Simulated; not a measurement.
The numbers below are computed, except where a source is named.
All-electron atom: the protactinium ion Pa23+ in [Kr] 4d10 4f14 5s2 5p5 5f1 (not the ground configuration).

Level of theory: scalar-relativistic Kohn-Sham, PBEsol, spin-polarised, spherical densities, finite nucleus; open shells are filled with parallel spins first (spin-orbit coupling, left out, can overturn this in heavy ions); Fermi nuclear charge, rms radius 5.6995 fm (a radial shooting solver on a logarithmic mesh with Libxc functionals).

Energy parts (eV):
part                       energy
total                  -734134.19
kinetic                 859262.43
electron-nucleus      -1816977.71
Hartree                 235402.04
exchange-correlation    -11820.94

Orbitals (lengths in bohr, moments of r in powers of bohr; r(max) is where P^2 peaks):
[
 {"orbital": "1s up", "occ.": "1", "eigenvalue (eV)": "-113415.6", "<r>": "0.01388", "<1/r>": "120.2", "r(max)": "0.008293"},
 {"orbital": "1s down", "occ.": "1", "eigenvalue (eV)": "-113415.3", "<r>": "0.01388", "<1/r>": "120.2", "r(max)": "0.008293"},
 {"orbital": "2s up", "occ.": "1", "eigenvalue (eV)": "-21574.97", "<r>": "0.05828", "<1/r>": "28.33", "r(max)": "0.04914"},
 {"orbital": "2s down", "occ.": "1", "eigenvalue (eV)": "-21574.79", "<r>": "0.05828", "<1/r>": "28.33", "r(max)": "0.04914"},
 {"orbital": "2p up", "occ.": "3", "eigenvalue (eV)": "-18099.21", "<r>": "0.05412", "<1/r>": "23.82", "r(max)": "0.04184"},
 {"orbital": "2p down", "occ.": "3", "eigenvalue (eV)": "-18098.96", "<r>": "0.05412", "<1/r>": "23.82", "r(max)": "0.04184"},
 {"orbital": "3s up", "occ.": "1", "eigenvalue (eV)": "-5832.186", "<r>": "0.1502", "<1/r>": "10.46", "r(max)": "0.1389"},
 {"orbital": "3s down", "occ.": "1", "eigenvalue (eV)": "-5831.713", "<r>": "0.1502", "<1/r>": "10.46", "r(max)": "0.1389"},
 {"orbital": "3p up", "occ.": "3", "eigenvalue (eV)": "-4863.512", "<r>": "0.1541", "<1/r>": "9.190", "r(max)": "0.1413"},
 {"orbital": "3p down", "occ.": "3", "eigenvalue (eV)": "-4863.011", "<r>": "0.1541", "<1/r>": "9.190", "r(max)": "0.1413"},
 {"orbital": "3d up", "occ.": "5", "eigenvalue (eV)": "-4007.304", "<r>": "0.1401", "<1/r>": "8.540", "r(max)": "0.1154"},
 {"orbital": "3d down", "occ.": "5", "eigenvalue (eV)": "-4006.870", "<r>": "0.1401", "<1/r>": "8.540", "r(max)": "0.1154"},
 {"orbital": "4s up", "occ.": "1", "eigenvalue (eV)": "-1869.132", "<r>": "0.3248", "<1/r>": "4.580", "r(max)": "0.3090"},
 {"orbital": "4s down", "occ.": "1", "eigenvalue (eV)": "-1868.625", "<r>": "0.3247", "<1/r>": "4.580", "r(max)": "0.3091"},
 {"orbital": "4p up", "occ.": "3", "eigenvalue (eV)": "-1550.578", "<r>": "0.3486", "<1/r>": "4.049", "r(max)": "0.3294"},
 {"orbital": "4p down", "occ.": "3", "eigenvalue (eV)": "-1550.058", "<r>": "0.3485", "<1/r>": "4.049", "r(max)": "0.3294"},
 {"orbital": "4d up", "occ.": "5", "eigenvalue (eV)": "-1224.914", "<r>": "0.3605", "<1/r>": "3.669", "r(max)": "0.3320"},
 {"orbital": "4d down", "occ.": "5", "eigenvalue (eV)": "-1224.314", "<r>": "0.3604", "<1/r>": "3.670", "r(max)": "0.3320"},
 {"orbital": "4f up", "occ.": "7", "eigenvalue (eV)": "-878.5090", "<r>": "0.3543", "<1/r>": "3.341", "r(max)": "0.2878"},
 {"orbital": "4f down", "occ.": "7", "eigenvalue (eV)": "-877.7658", "<r>": "0.3540", "<1/r>": "3.343", "r(max)": "0.2878"},
 {"orbital": "5s up", "occ.": "1", "eigenvalue (eV)": "-790.2848", "<r>": "0.6472", "<1/r>": "2.176", "r(max)": "0.6296"},
 {"orbital": "5s down", "occ.": "1", "eigenvalue (eV)": "-787.1015", "<r>": "0.6461", "<1/r>": "2.182", "r(max)": "0.6285"},
 {"orbital": "5p up", "occ.": "3", "eigenvalue (eV)": "-681.4097", "<r>": "0.7064", "<1/r>": "1.943", "r(max)": "0.6877"},
 {"orbital": "5p down", "occ.": "2", "eigenvalue (eV)": "-677.8122", "<r>": "0.7055", "<1/r>": "1.947", "r(max)": "0.6865"},
 {"orbital": "5f up", "occ.": "1", "eigenvalue (eV)": "-437.2165", "<r>": "0.8584", "<1/r>": "1.506", "r(max)": "0.8236"},
 {"orbital": "5f down", "occ.": "0", "eigenvalue (eV)": "-433.5247", "<r>": "0.8594", "<1/r>": "1.504", "r(max)": "0.8227"}
]

The highest occupied level is 5f up at -437.22 eV. Spin moment in Bohr magnetons: 2. The spin density at the nucleus is -54.00 e/bohr^3 (1s -9.76, 2s 1.78, 3s -2.20, 4s 5.11, 5s -48.93). The density falls to 0.001 e/bohr^3 at r = 1.74 bohr. The electron density at the nucleus is 6.289e+06 e/bohr^3 (large components only). Summed over all electrons, <r^2> = 9.624 bohr^2, which gives a Langevin (diamagnetic) susceptibility term of -7.62 x 10^-6 cm^3/mol.

The run behind this took 0.28 s of wall time on one thread (processor not recorded).
